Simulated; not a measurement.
Valence configurations of Lv I (all share [Rn]). Calculated with a radial shooting solver on a logarithmic mesh with Libxc functionals: Dirac Kohn-Sham, PBE, spin-unpolarised, spherical densities, finite nucleus; open shells fill j = l - 1/2 first; Fermi nuclear charge, rms radius 6.12 fm (estimated from 0.836 A^(1/3) + 0.57 fm). Energies are relative to 5f14 6d10 7s2 7p4; eigenvalues in eV.

valence               E (eV)  e(5f5/2)  e(5f7/2)  e(6d3/2)  e(6d5/2)  e(7p1/2)
5f14 6d10 7s2 7p4      0.000   -127.01   -118.48   -27.961   -22.424    -9.726
5f13 6d10 7s2 7p5     120.60   -139.61   -130.90   -33.450   -27.401   -11.823
5f14 6d9 7s2 7p5      20.159   -131.94   -123.41   -31.766   -26.015   -11.629
5f14 6d10 7p6         34.826   -132.31   -123.78   -32.665   -26.955   -12.564
5f14 6d9 7s1 7p6      38.559   -134.54   -126.00   -34.043   -28.207   -12.991
5f14 6d8 7s2 7p6      42.899   -136.82   -128.27   -35.437   -29.475   -13.425
5f14 6d9.5 7s2 7p4.5   9.752   -129.49   -120.96   -29.883   -24.239   -10.694
5f13 6d9 7s2 7p6      144.75   -144.56   -135.84   -37.203   -30.943   -13.653
5f14 6d10 7s1 7p5     16.974   -129.73   -121.20   -30.394   -24.770   -11.210

A standard periodic table (an extrapolation for this element) lists [Rn] 5f14 6d10 7s2 7p4 as the ground configuration; this level of theory agrees among the configurations tried. The energies are those of spherical spin-averaged densities, not of single terms.

Time and hardware: 9 timed runs behind this took 0.27 to 0.28 s of wall time each (median 0.28 s), on one thread (processor not recorded).
